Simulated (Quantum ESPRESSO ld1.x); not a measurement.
Results of a calculation; reference values are marked as such.
Species: the americium ion Am55+. Configuration: [Kr] 4d4.

Level of theory: scalar-relativistic Kohn-Sham, LDA (Slater exchange, Perdew-Zunger correlation), spin-polarised, spherical densities, point nucleus; open shells are filled with parallel spins first (ld1.x of Quantum ESPRESSO 7.5).

Energy parts (eV):
| part | energy |
|---|---|
| total | -763931.2 |
| kinetic | 924461.8 |
| electron-nucleus | -1823630.8 |
| Hartree | 145100.1 |
| exchange-correlation | -9862.3 |

Orbitals (lengths in bohr, moments of r in powers of bohr; <r^-3> diverges for s and p1/2):
orbital  occ.  eigenvalue (eV)  <r^-3>      <r^2>      <r>       <r^4>
1s up       1          -128556       -  0.0002383  0.01299   1.642e-07
1s down     1          -128555       -  0.0002383  0.01299   1.642e-07
2s up       1         -26753.3       -   0.003543  0.05452  0.00002208
2s down     1         -26747.1       -   0.003543  0.05451  0.00002207
2p up       3         -22487.8   54580   0.003227  0.05129  0.00002081
2p down     3         -22482.3   54590   0.003227  0.05128  0.00002080
3s up       1         -8952.07       -    0.02226   0.1394   0.0007428
3s down     1         -8947.80       -    0.02225   0.1394   0.0007414
3p up       3         -7768.93   13800    0.02399   0.1439   0.0008911
3p down     3         -7764.31   13810    0.02397   0.1438   0.0008887
3d up       5         -6826.02    1492    0.01983   0.1305   0.0006713
3d down     5         -6820.20    1492    0.01981   0.1305   0.0006698
4s up       1         -4141.37       -    0.08882   0.2809     0.01097
4s down     1         -4126.94       -    0.08886   0.2809     0.01098
4p up       3         -3709.97    4660    0.09916   0.2959     0.01382
4p down     3         -3695.81    4652    0.09927   0.2960     0.01386
4d up       4         -3336.08   497.1    0.09874   0.2938     0.01418
4d down     0         -3321.82   496.8    0.09888   0.2940     0.01424

The highest occupied level is 4d up at -3336.1 eV. For comparison, the ionisation energy in NIST's Atomic Spectra Database is 3402 eV (theoretical). In exact Kohn-Sham theory the highest level is minus the ionisation energy; the functional's error, spin-orbit coupling or QED terms that a run lacks, the filling of open shells and the uncertainty of a tabulated value can all part the two. Spin moment in Bohr magnetons: 4.

Beside tabulated values, note that scalar-relativistic runs lack spin-orbit coupling.

The run behind this took 0.77 s of wall time on one thread (processor not recorded).
